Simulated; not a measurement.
Born–Oppenheimer molecular dynamics of ClH5N2Si (9 atoms, charge 0, multiplicity 1). It goes on from the last frame of an earlier run, with new velocities.

These are results of RKS B3LYP-D4/def2-SVP, not measurements.

- ensemble: NVT, Langevin thermostat
- time step: 0.5 fs
- steps asked: 100
- set temperature: 300 K
- friction: 0.02 /fs
- seed: 809157

Frames 1 fs apart, positions in Å.

Velocities at 35.0 fs (Å/ps):

```
Si -1.22 2.31 1.47
N 6.43 -0.92 -4.70
H -35.42 13.83 -10.94
H -11.69 -7.02 -20.99
N -5.33 0.09 0.11
H 1.95 6.74 -12.34
H -37.97 13.31 45.95
H 13.23 -21.71 8.69
Cl -3.91 -6.39 0.92
```

```xyz
9
Properties=species:S:1:pos:R:3 time_fs=35.0 energy_less_start_eV=-0.759 T=466
Si -0.013 0.048 0.046
N 0.206 -0.336 1.686
H -0.335 -1.037 2.175
H 0.214 0.512 2.275
N 1.594 0.120 -0.600
H 2.157 -0.700 -0.346
H 1.616 0.368 -1.582
H -0.699 1.319 -0.154
Cl -1.225 -1.507 -0.590
9
Properties=species:S:1:pos:R:3 time_fs=36.0 energy_less_start_eV=-0.683 T=404
Si -0.014 0.050 0.048
N 0.212 -0.337 1.682
H -0.371 -1.021 2.163
H 0.202 0.502 2.256
N 1.588 0.120 -0.600
H 2.160 -0.691 -0.361
H 1.584 0.384 -1.542
H -0.688 1.301 -0.146
Cl -1.229 -1.514 -0.589
9
Properties=species:S:1:pos:R:3 time_fs=37.0 energy_less_start_eV=-0.602 T=343
Si -0.015 0.051 0.049
N 0.218 -0.337 1.679
H -0.406 -1.001 2.144
H 0.193 0.490 2.238
N 1.581 0.122 -0.599
H 2.167 -0.682 -0.381
H 1.560 0.404 -1.520
H -0.682 1.291 -0.140
Cl -1.233 -1.521 -0.588
9
Properties=species:S:1:pos:R:3 time_fs=38.0 energy_less_start_eV=-0.615 T=342
Si -0.016 0.052 0.051
N 0.224 -0.337 1.677
H -0.441 -0.980 2.126
H 0.189 0.487 2.230
N 1.573 0.122 -0.597
H 2.175 -0.672 -0.403
H 1.542 0.426 -1.525
H -0.681 1.294 -0.140
Cl -1.237 -1.527 -0.587
9
Properties=species:S:1:pos:R:3 time_fs=39.0 energy_less_start_eV=-0.669 T=369
Si -0.017 0.054 0.053
N 0.229 -0.338 1.677
H -0.475 -0.963 2.107
H 0.190 0.493 2.229
N 1.565 0.123 -0.592
H 2.186 -0.661 -0.427
H 1.531 0.452 -1.552
H -0.687 1.303 -0.143
Cl -1.240 -1.534 -0.586
9
Properties=species:S:1:pos:R:3 time_fs=40.0 energy_less_start_eV=-0.668 T=307
Si -0.018 0.055 0.055
N 0.233 -0.340 1.678
H -0.506 -0.945 2.086
H 0.195 0.505 2.233
N 1.556 0.124 -0.588
H 2.197 -0.648 -0.445
H 1.527 0.470 -1.582
H -0.696 1.320 -0.147
Cl -1.243 -1.540 -0.585
9
Properties=species:S:1:pos:R:3 time_fs=41.0 energy_less_start_eV=-0.644 T=258
Si -0.019 0.056 0.058
N 0.236 -0.344 1.681
H -0.525 -0.931 2.061
H 0.205 0.523 2.240
N 1.547 0.124 -0.585
H 2.206 -0.640 -0.458
H 1.526 0.481 -1.601
H -0.706 1.343 -0.153
Cl -1.245 -1.545 -0.584
9
Properties=species:S:1:pos:R:3 time_fs=42.0 energy_less_start_eV=-0.630 T=223
Si -0.021 0.057 0.061
N 0.237 -0.347 1.684
H -0.539 -0.920 2.037
H 0.218 0.536 2.245
N 1.538 0.125 -0.584
H 2.209 -0.632 -0.468
H 1.530 0.487 -1.602
H -0.716 1.369 -0.163
Cl -1.247 -1.550 -0.582
9
Properties=species:S:1:pos:R:3 time_fs=43.0 energy_less_start_eV=-0.663 T=219
Si -0.023 0.059 0.065
N 0.238 -0.349 1.690
H -0.550 -0.916 2.013
H 0.230 0.542 2.244
N 1.531 0.127 -0.586
H 2.208 -0.628 -0.477
H 1.537 0.486 -1.579
H -0.728 1.386 -0.177
Cl -1.249 -1.555 -0.581
9
Properties=species:S:1:pos:R:3 time_fs=44.0 energy_less_start_eV=-0.691 T=234
Si -0.025 0.061 0.068
N 0.239 -0.351 1.695
H -0.560 -0.914 1.993
H 0.240 0.535 2.239
N 1.525 0.129 -0.589
H 2.204 -0.623 -0.485
H 1.548 0.480 -1.548
H -0.740 1.396 -0.195
Cl -1.250 -1.559 -0.579
9
Properties=species:S:1:pos:R:3 time_fs=45.0 energy_less_start_eV=-0.675 T=220
Si -0.027 0.064 0.070
N 0.239 -0.352 1.701
H -0.566 -0.911 1.978
H 0.248 0.517 2.232
N 1.519 0.130 -0.592
H 2.194 -0.621 -0.490
H 1.566 0.477 -1.520
H -0.750 1.401 -0.217
Cl -1.251 -1.564 -0.577
9
Properties=species:S:1:pos:R:3 time_fs=46.0 energy_less_start_eV=-0.646 T=188
Si -0.030 0.067 0.072
N 0.237 -0.352 1.706
H -0.572 -0.907 1.969
H 0.254 0.497 2.235
N 1.514 0.130 -0.596
H 2.186 -0.624 -0.492
H 1.587 0.482 -1.504
H -0.757 1.402 -0.238
Cl -1.252 -1.569 -0.575
```

Of the whole run (50 fs, mean temperature of the second half 363 K): The mean temperature of the second half is 21 % above the set value. A run of 0.05 ps of so small a system gives no equilibrium averages.

Run time: 5.7 min on 1 thread of Arm Neoverse V1 (shared host), peak memory 0.17 GiB.
